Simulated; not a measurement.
CH3ClCuSn+: where a starting geometry ends

The starting geometry of this gas-phase singlet was optimised with GFN2-xTB.

```xyz
7

C     0.3112   -0.0897    0.8766
Cl   -2.1621    0.2283   -2.4413
Cu   -0.7792    0.0558   -0.7814
Sn    2.4435    0.2752    0.7534
H     0.1221   -1.1012    1.2778
H    -0.1465    0.6291    1.5793
H    -1.5497   -0.1003   -3.5109
```

Task: Predict what it relaxes into with BLYP-D3(BJ)/def2-SVP.

Result: A new bond forms, giving a structure with Cl2 bridging Cu3 and H7, given below by its coordinates. Contacts that close: Cu3–Sn4 (3.58 → 2.91 Å).

The energy falls by 0.33 eV over 22 steps:

```json
{"step": "1", "E − E(last) (eV)": "0.333"}
{"step": "3", "E − E(last) (eV)": "0.058"}
{"step": "6", "E − E(last) (eV)": "0.013"}
{"step": "8", "E − E(last) (eV)": "0.004"}
{"step": "10", "E − E(last) (eV)": "0.002"}
{"step": "13", "E − E(last) (eV)": "0.001"}
{"step": "15", "E − E(last) (eV)": "0.000"}
{"step": "17", "E − E(last) (eV)": "0.000"}
{"step": "20", "E − E(last) (eV)": "0.000"}
{"step": "22", "E − E(last) (eV)": "0.000"}
```

Final geometry (Å):

```yaml
atoms:
  - { symbol: C, position_ang: [0.2687, -0.1670, 1.0163] }
  - { symbol: Cl, position_ang: [-1.5103, 0.6499, -2.8011] }
  - { symbol: Cu, position_ang: [-0.4764, 0.1941, -0.7483] }
  - { symbol: Sn, position_ang: [2.1560, 0.6004, 0.4264] }
  - { symbol: H, position_ang: [0.1708, -1.2621, 1.1877] }
  - { symbol: H, position_ang: [-0.3432, 0.4079, 1.7462] }
  - { symbol: H, position_ang: [-2.0261, -0.5258, -3.0738] }
```

Frequencies at the end are all real (lowest 41 cm⁻¹). Atoms past krypton carry core potentials, without spin–orbit terms. Run with an electronic-structure code, 53 s on 2 threads of Intel(R) Xeon(R) Platinum 8259CL CPU @ 2.50GHz (Skylake/Cascade Lake), with other jobs on the host.
